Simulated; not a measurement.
The numbers below are computed, except where a source is named.
Ti2+, 20 electrons, occupied as [Ne] 3s2 3p4 3d2 4f2 (not the ground configuration). Code: a radial shooting solver on a logarithmic mesh with Libxc functionals. Model: scalar-relativistic Kohn-Sham, MS2 meta-GGA, spin-unpolarised, spherical densities, finite nucleus; meta-GGA in the generalised Kohn-Sham scheme; Fermi nuclear charge, rms radius 3.5921 fm.

Normalised radial functions P(r) = r R(r), r in bohr:

| r | 3p | 4f |
|---|---|---|
| 0.01064 | 0.0130 | 0.0000 |
| 0.01614 | 0.0277 | 0.0000 |
| 0.02466 | 0.0585 | 0.0000 |
| 0.03738 | 0.1162 | 0.0000 |
| 0.05711 | 0.2177 | 0.0000 |
| 0.08727 | 0.3654 | 0.0000 |
| 0.1323 | 0.5129 | 0.0002 |
| 0.2022 | 0.5329 | 0.0008 |
| 0.3064 | 0.2440 | 0.0029 |
| 0.4683 | -0.3940 | 0.0098 |
| 0.7098 | -0.9797 | 0.0292 |
| 1.085 | -0.9909 | 0.0759 |
| 1.657 | -0.4875 | 0.1767 |
| 2.512 | -0.1062 | 0.3361 |
| 3.839 | -0.0072 | 0.4854 |
| 5.82 | -0.0001 | 0.4073 |
| 8.893 | 0.0000 | 0.1380 |
| 13.48 | 0.0000 | 0.0136 |

3p: eigenvalue -78.765 eV, 1 radial node at r = 0.368 bohr, <r> = 1.02 bohr, 90 % of the charge inside 1.55 bohr. 4f: eigenvalue -7.321 eV, 0 radial nodes, <r> = 4.80 bohr, 90 % of the charge inside 7.07 bohr.

The run behind this took 0.07 s of wall time on one thread (processor not recorded).
